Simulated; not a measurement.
Reactions of C4H11B (`BC(C)CC`).

Isolated molecules relaxed with PBE0-D4/def2-TZVP; ΔE leaves out vibrations. CCSD(T)/CBS is the MP2 limit (def2-TZVPP, def2-QZVPP) plus CCSD(T) − MP2 in def2-TZVPP, frozen cores. This one scheme is used for every species. DFT in def2-TZVPP. Open shells (•) are unrestricted, without spin–orbit coupling. For As, Br outer-core shells are correlated without core-valence functions, which leaves a few kJ/mol of doubt a bond. Scalar relativity is left out up to krypton. One conformer a species, not always the lowest. Close contacts that the SMILES don't draw, and that count in the energies: Br···B 2.28 Å in `BC(C)Br`.

```
                                                    reaction  B2PLYP (kJ/mol)  PBE0-D4 (kJ/mol)  CCSD(T)/CBS(def2) (kJ/mol)
                          `BC(C)CC` + HCl → `CCC(C)Cl` + BH₃               41                47                          43
                 `BC(C)CC` + `OC(F)Cl` → `BOC(F)Cl` + `CCCC`             -138              -127                        -131
                                       `BC(C)CC` → `CBC(C)C`              -52               -54                         -50
      `BC(C)CC` + `[SiH3]C[AsH2]` → `B[AsH]C[SiH3]` + `CCCC`              -32               -33                         -33
`BC(C)CC` + `[CH2]1[NH][AlH]1` → `B[N]1[CH2][AlH]1` + `CCCC`             -154              -148                        -145
                           `BC(C)CC` → `[BH2]`• + `C[CH]CC`•              414               419                         435
                           `BC(C)CC` + H–F → `BC(F)CC` + CH₄               21                29                          38
                          `BC(C)CC` + HBr → `BC(C)Br` + `CC`              -28               -28                         -23
       `BC(C)CC` + `C=CN[SiH2]C` → `BN(C=C)[SiH2]C` + `CCCC`             -142              -139                        -144
                             `BC(C)CC` + H₂ → `BC(C)C` + CH₄              -75               -70                         -66
```

Largest T1 diagnostic: 0.015, for `[CH2]1[NH][AlH]1`.

Wall times of runs on species here (2 to 16 atoms): PBE0-D4/def2-TZVPP single point (24 runs), 0.05 to 16 s each on 2 to 4 threads, plus one NVIDIA H100 GPU for one of the runs; PBE0-D4/def2-TZVP vibrational analysis (20 runs), 0.15 s to 5.8 min each on 2 to 4 threads, plus one NVIDIA H100 GPU for one of the runs. They ran on various AMD EPYC and Arm Neoverse processors (where recorded). Some hosts and some GPUs were shared, and the program was a development build.
